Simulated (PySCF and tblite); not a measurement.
Results of a calculation; reference values are marked as such.
System: C4H3F3O2, numbered as in [O:1]=[CH:2]/[CH:3]=[C:4](/[OH:5])[C:6]([F:7])([F:8])[F:9].

Geometries: GFN2-xTB; energies: BHandHLYP/pcSseg-1 + D3(BJ); zero-point and thermal terms from GFN2-xTB harmonic modes (soft modes blended into free rotors). Rate constants are transition-state-theory values, counting equivalent paths, without tunnelling. Programs: tblite and PySCF.

(1) How high is the barrier to the rotation about the C4–O5 bond (torsion C3–C4–O5–H from 0° to 180°, rising), through which structure does it pass, and what rate follows at 298 K?

## Answers

(1) The electronic barrier is 5.3 kcal/mol and ΔG‡(298 K) 4.3 kcal/mol, over a C1 saddle with an imaginary mode of 529i cm⁻¹ (GFN2-xTB). With 2 equivalent paths, k is 9×10⁹ s⁻¹, a mean lifetime of the start of 110 ps against this motion. The end lies 0.3 kcal/mol below the start in free energy.

Time and hardware: the calculation behind this (12 atoms in its input) took 59 s (wall time) on one thread of AMD EPYC 7B13, with a peak memory of 0.77 GiB. The host was shared, so the time is rough.
